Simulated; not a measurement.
Two members of one family (Cyclo-(X2SnCH2)n), computed with an electronic-structure code in the gas phase; def2 core potentials for Sn, no spin–orbit coupling. Binding counts from free atoms in the multiplicity of their measured ground term, without zero-point energy. The structures are stationary points that may keep the symmetry of their start.

First: cyclo-(H2SnCH2)4 (singlet, charge 0, PBE-D4/def2-SVP geometry).

```xyz
24

Sn    2.2214   -1.2594    0.2310
H     3.2852   -1.7757    1.5022
H     2.8822   -1.7524   -1.2987
C     0.2709   -2.1862    0.4933
Sn   -1.0759   -1.9931   -1.2035
H    -0.6353   -3.1638   -2.4053
H    -2.7111   -2.2875   -0.6941
C    -0.9441    0.0056   -2.0507
Sn   -1.8340    1.5800   -0.8446
H    -1.2146    3.1254   -1.3421
H    -3.5548    1.5574   -1.0719
C    -1.3736    1.2751    1.2597
Sn    0.6898    1.6729    1.8168
H     0.9077    3.3872    1.9784
H     1.0486    0.9067    3.3349
C     2.0452    0.9057    0.2981
H    -0.2090   -1.7460    1.3910
H     0.4227   -3.2674    0.6880
H     0.1248    0.2431   -2.2267
H    -1.4539    0.0001   -3.0353
H    -2.0249    1.9434    1.8591
H    -1.6279    0.2286    1.5261
H     1.7068    1.2742   -0.6921
H     3.0539    1.3260    0.4865
```

```csv
level,HOMO (eV),LUMO (eV),gap (eV),binding per atom (eV)
PBE-D4/def2-SVP,-6.60,-0.71,5.89,3.21
PBE-D4/def2-TZVP,-6.67,-1.06,5.61,3.22
r2SCAN-D4/def2-TZVP,-6.91,-0.69,6.22,3.20
PBE0-D4/def2-SVP,-7.73,0.01,7.74,3.19
PBE0-D4/def2-TZVP,-7.76,-0.37,7.39,3.19
```

Second: cyclo-(Me2SnCH2)2 (singlet, charge 0, PBE-D4/def2-SVP geometry).

Cartesian coordinates in Å:
```
Sn 0.7057 -1.3858 0.2435
C 2.8648 -1.6799 0.2327
C -0.3517 -3.2520 0.6333
C 0.0475 0.2911 1.5177
Sn -0.7066 1.3856 -0.2434
C 0.3541 3.2485 -0.6374
C -2.8651 1.6841 -0.2294
C -0.0505 -0.2919 -1.5164
H 3.2038 -2.0571 1.2178
H 3.3708 -0.7176 0.0239
H 3.1479 -2.4111 -0.5492
H -0.1561 -3.9773 -0.1803
H -1.4406 -3.0595 0.6876
H -0.0156 -3.6895 1.5944
H -0.7377 0.0204 2.2524
H 0.8735 0.8037 2.0508
H 1.4465 3.0670 -0.6202
H 0.0715 3.6447 -1.6329
H 0.1036 4.0027 0.1339
H -3.1479 2.3937 0.5737
H -3.2013 2.0907 -1.2035
H -3.3744 0.7173 -0.0490
H -0.8762 -0.8059 -2.0481
H 0.7340 -0.0221 -2.2520
```

Problem. Estimate the same table for the second.

Solution. 
```
              level  HOMO (eV)  LUMO (eV)  gap (eV)  binding per atom (eV)
    PBE-D4/def2-SVP      -5.40      -0.24      5.17                   3.79
   PBE-D4/def2-TZVP      -5.50      -0.66      4.83                   3.79
r2SCAN-D4/def2-TZVP      -5.68      -0.24      5.44                   3.74
   PBE0-D4/def2-SVP      -6.48       0.62      7.11                   3.76
  PBE0-D4/def2-TZVP      -6.52       0.15      6.68                   3.75
```

Cost: 23 timed runs behind this (inputs of 24 atoms) needed 2.9 to 36 s of wall time each (median 8.5 s), on 2 to 4 threads of AMD EPYC 7R13 or Intel Xeon 6975P-C, plus one NVIDIA H100 GPU for 13 of the runs. Of these: PBE-D4/def2-TZVP single point (5 runs), 4.7 to 11 s each on 2 to 4 threads, plus one NVIDIA H100 GPU for 4 of the runs; PBE0-D4/def2-TZVP single point (5 runs), 7 to 15 s each on 2 to 4 threads, plus one NVIDIA H100 GPU for 4 of the runs; PBE-D4/def2-SVP relaxation (2 runs), 9 to 13 s each on 2 to 4 threads, plus one NVIDIA H100 GPU for one of the runs; PBE0-D4/def2-SVP single point (4 runs), 5.5 to 23 s each on 2 to 4 threads, plus one NVIDIA H100 GPU for one of the runs. This isn't a like-for-like benchmark. The hosts and some GPUs were shared, so the times are rough. The program was a development build.
